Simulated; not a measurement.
Reactions of `[F][Cd][N]([SiH3])[SiH3]`.

Program: an electronic-structure code. Geometries: PBE0-D4/def2-TZVP. ΔE: electronic, gas phase. CCSD(T)/CBS adds triple-zeta CCSD(T) − MP2 to the extrapolated MP2 energy (def2 sets, frozen cores). This one scheme is used for every species, atoms too. For atomizations the MP2-based limit and the directly extrapolated one differ by several kJ/mol either way, and by 10 to 25 for some Ge, Se and Sn compounds, so smaller differences from it don't rank the levels. DFT in def2-TZVPP. Open shells (•) are unrestricted, without spin–orbit coupling. Spin–orbit coupling would lower the free atoms: a little for F, Si. Elements past krypton have def2 core potentials. For Br, Cd, Mg outer-core shells are correlated without core-valence functions, so the limit isn't a true one: a few kJ/mol of doubt a bond, and 10 to 20 or more in all where bonds break to atoms. Scalar relativity is left out up to krypton. One conformer a species, not always the lowest.

```csv
reaction,CCSD(T)/CBS(def2) (kcal/mol)
`[F][Cd][N]([SiH3])[SiH3]` → Cd (atom) + F• + 6 H• + N• + 2 Si•,?
`[F][Cd][N]([SiH3])[SiH3]` + `[NH2][Mg][F]` → `[F][Cd][F]` + `[NH2][Mg][N]([SiH3])[SiH3]`,16.0
`[F][Cd][N]([SiH3])[SiH3]` + CH₃SH → `C[S][Cd][F]` + `[SiH3]N[SiH3]`,-16.0
`[F][Cd][N]([SiH3])[SiH3]` + CH₃OH → `C[O][Cd][F]` + `[SiH3]N[SiH3]`,5.6
`[F][Cd][N]([SiH3])[SiH3]` + `CC` → `C[CH2][Cd][F]` + `[SiH3]N[SiH3]`,7.1
`[F][Cd][N]([SiH3])[SiH3]` + HBr → `[F][Cd][Br]` + `[SiH3]N[SiH3]`,-30.3
`[F][Cd][N]([SiH3])[SiH3]` + HCl → `[F][Cd][Cl]` + `[SiH3]N[SiH3]`,-24.1
`[F][Cd][N]([SiH3])[SiH3]` + `O[SiH3]` → `[F][Cd][O][SiH3]` + `[SiH3]N[SiH3]`,?
```

(1) Fill in the missing values. (Best estimate.)

Largest T1 diagnostic: 0.018, for `[F][Cd][F]`.

Answers

(1) Computed: `[F][Cd][N]([SiH3])[SiH3]` → Cd (atom) + F• + 6 H• + N• + 2 Si•: +760.4 kcal/mol; `[F][Cd][N]([SiH3])[SiH3]` + `O[SiH3]` → `[F][Cd][O][SiH3]` + `[SiH3]N[SiH3]`: -1.3 kcal/mol.

Wall times of runs on species here (2 to 13 atoms): PBE0-D4/def2-TZVPP single point (17 runs), 0.2 to 23 s each on 2 to 4 threads; PBE0-D4/def2-TZVP vibrational analysis (17 runs), 1.5 s to 4.4 min each on 2 to 4 threads, plus one NVIDIA H100 GPU for one of the runs. They ran on various AMD EPYC, Arm Neoverse and Intel Xeon processors (where recorded). Some hosts and some GPUs were shared, and the program was a development build.
